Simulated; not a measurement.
Results of a calculation; reference values are marked as such.
Spin polarisation of the 5f13 shell in Md+. Start: [Rn] 5f(up 6.5, down 6.5) 7s(up 0.5, down 0.5); electrons of 5f are moved from spin down to spin up, other shells keep equal spins. Code: a radial shooting solver on a logarithmic mesh with Libxc functionals. Model: scalar-relativistic Kohn-Sham, PBE, spin-polarised, spherical densities, finite nucleus; Fermi nuclear charge, rms radius of each element as measured or else 0.836 A^(1/3) + 0.57 fm.

| moment (Bohr magnetons) | E - E(0) (eV) | e(5f up) (eV) | e(5f down) (eV) | 7s down minus up (eV) | 6p down minus up (eV) | 6s down minus up (eV) |
|---|---|---|---|---|---|---|
| 0 | 0.000 | -12.342 | -12.342 | 0.000 | 0.000 | 0.000 |
| 0.25 | -0.009 | -12.413 | -12.269 | 0.014 | 0.087 | 0.129 |
| 0.5 | -0.036 | -12.484 | -12.196 | 0.027 | 0.174 | 0.259 |
| 0.75 | -0.081 | -12.554 | -12.122 | 0.041 | 0.261 | 0.388 |
| 1 | -0.144 | -12.622 | -12.046 | 0.055 | 0.348 | 0.517 |

At moment 1 the spin-polarisation energy is -0.144 eV and the 5f exchange splitting 0.576 eV, that is 0.576 eV per Bohr magneton; E = -I m^2/4 would give I = 0.576 eV.

Time and hardware: 5 timed runs behind this needed 0.36 s of wall time each, on one thread (processor not recorded).
